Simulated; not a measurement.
Born–Oppenheimer molecular dynamics of BClFH$_{2}$N (6 atoms, charge 0, multiplicity 1). It starts from a relaxed structure.

All numbers below come from an electronic-structure code, RKS PBE0-D4/def2-SVP.

| Item | Value |
| --- | --- |
| ensemble | NVE (velocity Verlet) |
| time step | 0.25 fs |
| steps asked | 250 |
| starting velocities drawn for | 700 K |
| seed | 646898 |

Frames 2.5 fs apart, positions in Å, forces in eV/Å.

Velocities at 15 fs (Å/ps):

```
B -3.15 1.93 -0.18
F 0.14 0.56 -1.77
N 1.83 -3.04 2.28
H -7.47 13.32 -12.95
H -0.92 11.64 -3.52
Cl 0.40 -0.40 0.57
```

```xyz
6
Properties=species:S:1:pos:R:3:forces:R:3 time_fs=15 energy_less_start_eV=0.309 T=104
B 0.049 -0.124 -0.101 0.13 1.19 0.42
F -0.032 -0.552 1.168 0.09 -0.35 -0.76
N 1.285 -0.024 -0.767 -1.06 2.34 -2.43
H 2.127 -0.271 -0.336 1.45 -0.70 1.06
H 1.500 0.725 -1.524 -1.03 -2.07 1.69
Cl -1.433 0.620 -0.778 0.41 -0.41 0.03
6
Properties=species:S:1:pos:R:3:forces:R:3 time_fs=17.5 energy_less_start_eV=0.168 T=375
B 0.042 -0.117 -0.100 0.63 0.97 0.36
F -0.031 -0.551 1.162 0.01 -0.37 -0.58
N 1.287 -0.027 -0.767 -0.66 0.98 -0.69
H 2.157 -0.261 -0.333 0.34 -0.42 0.58
H 1.468 0.694 -1.486 -0.59 -0.86 0.38
Cl -1.432 0.619 -0.777 0.27 -0.31 -0.05
6
Properties=species:S:1:pos:R:3:forces:R:3 time_fs=20 energy_less_start_eV=0.283 T=155
B 0.039 -0.103 -0.097 0.96 0.65 0.32
F -0.031 -0.551 1.155 -0.05 -0.37 -0.33
N 1.286 -0.026 -0.768 0.42 -2.77 3.78
H 2.204 -0.274 -0.298 -1.85 0.30 -0.67
H 1.405 0.629 -1.441 0.40 2.37 -2.98
Cl -1.430 0.617 -0.776 0.12 -0.19 -0.13
6
Properties=species:S:1:pos:R:3:forces:R:3 time_fs=22.5 energy_less_start_eV=0.107 T=494
B 0.040 -0.086 -0.093 0.90 0.39 0.23
F -0.030 -0.553 1.147 -0.10 -0.37 0.01
N 1.286 -0.034 -0.757 -0.73 0.95 -0.55
H 2.159 -0.273 -0.294 -0.26 0.07 -0.12
H 1.357 0.658 -1.526 0.18 -0.96 0.63
Cl -1.428 0.615 -0.774 0.00 -0.07 -0.19
6
Properties=species:S:1:pos:R:3:forces:R:3 time_fs=25 energy_less_start_eV=0.241 T=236
B 0.047 -0.067 -0.087 0.52 0.16 0.15
F -0.030 -0.556 1.138 -0.10 -0.36 0.31
N 1.282 -0.039 -0.748 -2.69 2.61 -3.19
H 2.107 -0.271 -0.293 2.01 -0.45 0.87
H 1.322 0.648 -1.590 0.33 -2.00 2.08
Cl -1.426 0.613 -0.774 -0.07 0.03 -0.22
6
Properties=species:S:1:pos:R:3:forces:R:3 time_fs=27.5 energy_less_start_eV=0.088 T=531
B 0.056 -0.047 -0.081 -0.12 -0.09 0.25
F -0.031 -0.559 1.131 -0.05 -0.30 0.52
N 1.269 -0.034 -0.749 0.40 -0.56 1.29
H 2.141 -0.287 -0.257 -0.73 0.30 -0.67
H 1.308 0.536 -1.553 0.60 0.54 -1.17
Cl -1.425 0.611 -0.773 -0.10 0.11 -0.23
6
Properties=species:S:1:pos:R:3:forces:R:3 time_fs=30 energy_less_start_eV=0.132 T=445
B 0.065 -0.027 -0.073 -0.81 -0.22 0.27
F -0.031 -0.564 1.125 0.01 -0.23 0.70
N 1.256 -0.031 -0.746 1.71 -1.21 2.38
H 2.146 -0.290 -0.253 -1.32 0.36 -0.91
H 1.329 0.448 -1.580 0.53 1.13 -2.23
Cl -1.423 0.609 -0.773 -0.12 0.17 -0.21
6
Properties=species:S:1:pos:R:3:forces:R:3 time_fs=32.5 energy_less_start_eV=0.172 T=369
B 0.069 -0.009 -0.063 -1.25 -0.29 0.08
F -0.032 -0.570 1.122 0.04 -0.15 0.85
N 1.251 -0.032 -0.736 0.31 1.79 -3.76
H 2.091 -0.276 -0.293 1.41 -0.53 0.67
H 1.376 0.413 -1.708 -0.33 -1.05 2.34
Cl -1.421 0.607 -0.773 -0.18 0.23 -0.19
6
Properties=species:S:1:pos:R:3:forces:R:3 time_fs=35 energy_less_start_eV=0.131 T=449
B 0.066 0.008 -0.053 -0.95 -0.48 -0.21
F -0.032 -0.576 1.121 0.06 -0.04 0.88
N 1.247 -0.026 -0.739 0.97 1.18 -2.86
H 2.100 -0.288 -0.304 0.76 -0.43 0.52
H 1.407 0.329 -1.722 -0.56 -0.53 1.86
Cl -1.420 0.605 -0.774 -0.28 0.30 -0.19
6
Properties=species:S:1:pos:R:3:forces:R:3 time_fs=37.5 energy_less_start_eV=0.234 T=250
B 0.059 0.022 -0.045 -0.08 -0.76 -0.57
F -0.032 -0.582 1.123 0.07 0.13 0.77
N 1.247 -0.017 -0.752 1.89 -1.26 3.99
H 2.147 -0.323 -0.288 -1.67 0.35 -0.59
H 1.411 0.222 -1.655 0.20 1.17 -3.40
Cl -1.419 0.604 -0.775 -0.42 0.37 -0.19
6
Properties=species:S:1:pos:R:3:forces:R:3 time_fs=40 energy_less_start_eV=0.114 T=479
B 0.051 0.032 -0.039 0.59 -0.99 -0.80
F -0.032 -0.587 1.127 0.07 0.31 0.56
N 1.256 -0.011 -0.752 0.78 -0.10 0.54
H 2.112 -0.342 -0.298 -0.53 0.04 -0.09
H 1.416 0.166 -1.732 -0.38 0.33 -0.02
Cl -1.419 0.604 -0.776 -0.53 0.42 -0.20
6
Properties=species:S:1:pos:R:3:forces:R:3 time_fs=42.5 energy_less_start_eV=0.298 T=125
B 0.046 0.036 -0.038 0.98 -1.17 -0.79
F -0.031 -0.592 1.133 0.07 0.49 0.25
N 1.266 -0.005 -0.750 -1.69 1.24 -3.23
H 2.055 -0.363 -0.310 1.81 -0.89 0.93
H 1.404 0.136 -1.823 -0.60 -0.11 3.02
Cl -1.420 0.605 -0.778 -0.56 0.43 -0.18
```

Of the whole run (62 fs, mean temperature of the second half 345 K): The conserved energy stayed within 0.25 meV per atom of its start (net change 0.049 meV per atom), so the integration is sound. Over the second half the temperature averaged 0.49 of the 700 K drawn at the start: a run that starts near a minimum puts about half its kinetic energy into the potential. A run of 0.062 ps of so small a system gives no equilibrium averages.

Time of the run: 3.4 min on 2 threads of Arm Neoverse V2, on a shared host, peak memory 0.13 GiB.
